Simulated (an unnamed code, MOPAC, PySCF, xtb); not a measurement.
Lewis adduct: BGeH5 (SMILES [BH2][GeH3]) (first 7 atoms) with H2O (SMILES O); geometry from B3LYP-D3(BJ)/def2-TZVP, rigid monomers moved along the line of their centres of mass till B1···O8 is 1.92 Å.
(charge 0, multiplicity 1):
```xyz
10

B      1.22285     0.28758     0.80215
Ge    -0.61922    -0.01847    -0.12898
H      2.03321    -0.56623     0.58764
H      1.62736     1.41308     0.76436
H     -0.56441     0.02659    -1.67015
H     -1.24588    -1.39666     0.23702
H     -1.70654     1.01016     0.29427
O      1.05523     0.08455     2.70666
H      0.68415    -0.79183     2.88201
H      0.41958     0.73952     3.02751
```

Interaction energies are E(AB) − E(A) − E(B) at the monomers' geometry in the complex; basis-set methods are counterpoise corrected. Rows marked so take none.

Correlated levels freeze the cores. Filled d and f shells under p-block atoms count as core. CBS(a, b) extrapolates the correlation energy as X⁻³ and adds the Hartree–Fock energy of set b. Rows in 6-31G* carry no dispersion term and start afresh at each structure (6-31G* with six Cartesian d functions); the Pople sets are all-electron and without relativity. The state reached by PM7 isn't checked; PM7 holds dispersion and hydrogen-bond terms.

Run with the unnamed code; MOPAC for PM7 (differences of heats of formation); PySCF for 6-31G* rows, the dispersion terms; xtb for the GFN methods.

```csv
level,interaction energy (kcal/mol)
PM7,-21.71
GFN1-xTB,-23.12
PBE-D4/def2-TZVPPD,?
B3LYP/6-31G*,-21.99
B3LYP/6-31G* (no counterpoise),?
MP2/aug-cc-pVDZ,-20.47
MP2/aug-cc-pVTZ,-22.11
SCS-MP2/aug-cc-pVTZ,-20.17
"MP2/CBS(aug-cc-pVDZ, aug-cc-pVTZ) + ΔCCSD(T)/aug-cc-pVDZ",-21.67
```

Problem. Fill in the missing entries.

Solution. 
- PBE-D4/def2-TZVPPD, interaction energy (kcal/mol): -24.61
- B3LYP/6-31G* (no counterpoise), interaction energy (kcal/mol): -26.44
